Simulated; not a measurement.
`C#[C][Hf]([F])([Cl])[Cl]` + NH₃ → `[NH2][Hf]([F])([Cl])[Cl]` + `C#C`  (ligand exchange at the Hf–C bond)

Computed with an electronic-structure code on PBE0-D4/def2-TZVP structures; ΔE is electronic, products minus reactants. CCSD(T)/CBS adds triple-zeta CCSD(T) − MP2 to the extrapolated MP2 energy (def2 sets, frozen cores). This one scheme is used for every species. Functionals use def2-TZVPP. Elements past krypton have def2 core potentials. For Hf outer-core shells are correlated without core-valence functions, which leaves a few kJ/mol of doubt a bond. One conformer a species, not always the lowest.

| level | ΔE (kJ/mol) |
| --- | --- |
| revPBE-D4 | -37.1 |
| revPBE | -35.9 |
| LC-ωPBE | -50.9 |
| HF/def2-TZVPP | -42.1 |

**Question.** What does CCSD(T)/CBS give? (An estimate is asked.)

**Answer.** Computed: -40.7 kJ/mol. The listed levels differ from it by 3.6, 4.8, -10.2, -1.4 kJ/mol.

Largest T1 diagnostic among the species: 0.015.

Leaving LDA and LC-ωPBE aside and taking each functional with its dispersion term where it has one, the values, not all of them listed here, spread over 15.4 kJ/mol, from CAM-B3LYP-D4 to B97M-V. LDA lies −9.2 kJ/mol from PBE without D4. In def2-TZVPP, CCSD(T) changes the Hartree–Fock value by +5.0 kJ/mol (the triples alone add +2.9 kJ/mol) and MP2 changes it by +5.8 kJ/mol. From BLYP to BHLYP (50 % exact exchange), in def2-TZVPP and without D4, ΔE moves by −4.3 kJ/mol.

CCSD(T)/CBS has its own doubt, a few kJ/mol and more with outer-core shells, so smaller differences from it don't rank the levels.

Wall-clock times of runs on species here (4 to 7 atoms): revPBE-D4/def2-TZVPP single point (4 runs), 0.3 to 4.4 s each; CAM-B3LYP-D4/def2-TZVPP single point (4 runs), 0.4 to 8 s each; B97M-V/def2-TZVPP single point (4 runs), 0.85 to 22 s each; PBE0-D4/def2-TZVP vibrational analysis (4 runs), 6 s to 3.9 min each. They ran on 2 to 4 threads of various AMD EPYC, Arm Neoverse and Intel Xeon processors (where recorded). Some hosts were shared, so the times are rough. The program was a development build.
